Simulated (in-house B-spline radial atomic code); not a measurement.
B3LYP (VWN-RPA) excitations of At⁵⁺

Method: B3LYP (VWN-RPA). Computed with an all-electron radial atomic-structure program (B-spline basis): linear response of the closed shell [Xe] 4f14 5d10 6s2 with the functional's adiabatic kernel; scalar-relativistic (spin-free one-electron X2C), finite nucleus, no spin-orbit coupling, no double excitations, S, P, D and F terms only; shells from n = 4 respond. Only terms of natural parity with L up to 3 were computed.

Spin-orbit coupling is strong here, so these LS terms don't match observed levels.

Command:
```bash
python run_td.py task.json out
```
Settings (radii: box in bohr, nucleus in fm):
```
Z                        85
electrons                80
configuration            [Xe] 4f14 5d10 6s2
hamiltonian              x2c
method                   b3lyp
box_radius               16.35
rms_radius               5.53912
intervals                70
```

Run time, properties included: 3.4 s on 1 thread of Intel(R) Xeon(R) Platinum 8559C (Emerald Rapids) (shared host).

The lowest states, in the order of their Tamm-Dancoff energies; the method's threshold (minus the highest occupied level) is 69.93 eV. Labels give the largest channel, * marks a mixed state, and oscillator strengths are full-response dipole values. Semilocal kernels can invert the small singlet-triplet splittings of Rydberg terms. Energies in eV:

```tsv
state	full response	Tamm-Dancoff	oscillator strength
6s → 6p 3P	14.978	15.058	-
6s → 6p 1P	18.477	18.973	1.67
6s → 6d 3D	?	?	-
6s → 6d 1D	34.84	34.86	-
6s → 5f 3F	34.93	34.98	-
6s → 5f 1F	36.24	36.25	-
6s → 7s 3S	36.58	36.58	-
6s → 7s 1S	37.35	37.39	-
5d → 6p 3P	?	?	-
5d → 6p 3F	41.02	41.04	-
5d → 6p 1F	41.54	41.54	-
```

Problem. Where does 5d → 6p 3P lie?

Solution. At 40.70 eV in full response, 40.73 eV in Tamm-Dancoff.

Problem. Where does 6s → 6d 3D lie?

Solution. At 33.93 eV in full response, 33.94 eV in Tamm-Dancoff.

Problem. How large is the singlet-triplet splitting of 6s → 6p (P terms) in Tamm-Dancoff?

Solution. 3.92 eV, from the unrounded values.

Problem. What polarisabilities and dispersion coefficient does the method give?

Solution. Dipole 5.829 bohr³, quadrupole 11.19 bohr⁵, C6 29.05 hartree·bohr⁶ for two such species.
